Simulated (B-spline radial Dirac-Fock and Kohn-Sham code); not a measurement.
## X-ray scattering factor of Db⁸⁶⁺

System: Db⁸⁶⁺, configuration [Ar] 3d1 (predicted ground configuration).

The run's input, task.json:

```json
{"items": [{
  "Z": 105,
  "q": 86,
  "cfg": [[1, 0, 2], [2, 0, 2], [2, 1, 6], [3, 0, 2], [3, 1, 6], [3, 2, 1]],
  "A": 268,
  "rrms": 5.9599,
  "do": ["scatter"],
  "s": [0.0, 0.05, 0.1, 0.15, 0.2, 0.25, 0.3, 0.35, 0.4, 0.45, 0.5, 0.6, 0.7, 0.8, 0.9, 1.0, 1.1, 1.2, 1.4, 1.6, 1.8, 2.0, 2.5, 3.0, 3.5, 4.0, 5.0, 6.0],
  "pz": [0, 0.1, 0.2, 0.3, 0.4, 0.5, 0.6, 0.8, 1.0, 1.2, 1.4, 1.6, 1.8, 2.0, 2.5, 3.0, 4.0, 5.0, 7.0, 10.0, 15.0, 20.0, 30.0, 40.0, 60.0, 100.0],
  "hv_scatter": [1000, 2000, 8047.8, 20000, 30000, 50000, 500000, 1000000]
}]}
```

Launch: `python xray_run.py task.json out`

Calculated with a B-spline atomic structure program, using configuration-average Dirac-Fock orbitals. f₀ is the Fourier transform of the spherical electron density, S the Waller-Hartree incoherent function, and s = sin θ/λ. The electron scattering factor follows from the Mott-Bethe formula f_e = 0.023934 Å⁻¹·(Z − f₀)/s².

```csv
s (Å⁻¹),f₀,S,f_e (Å)
0,19.000,0.000,–
0.05,18.997,0.003,823.358
0.1,18.988,0.013,205.861
0.15,18.973,0.029,91.509
0.2,18.953,0.052,51.486
0.25,18.926,0.081,32.961
0.3,18.894,0.117,22.899
0.35,18.856,0.158,16.831
0.4,18.812,0.206,12.893
0.45,18.762,0.260,10.193
0.5,18.707,0.320,8.261
0.6,18.580,0.456,5.745
0.7,18.432,0.614,4.228
0.8,18.264,0.793,3.244
0.9,18.076,0.990,2.568
1,17.870,1.205,2.085
1.1,17.646,1.434,1.728
1.2,17.406,1.677,1.456
1.4,16.884,2.197,1.076
1.6,16.312,2.749,0.829
1.8,15.703,3.321,0.660
2,15.068,3.901,0.538
2.5,13.434,5.329,0.351
3,11.850,6.656,0.248
3.5,10.422,7.845,0.185
4,9.207,8.890,0.143
5,7.437,10.582,0.093
6,6.350,11.842,0.066
```

f₀ starts at the number of electrons, 19, and has fallen to half at s ≈ 3.88 Å⁻¹. The sum of ⟨r²⟩ over the electrons is 0.1610 bohr². For an ion f_e diverges as s goes to zero, because of the net charge.
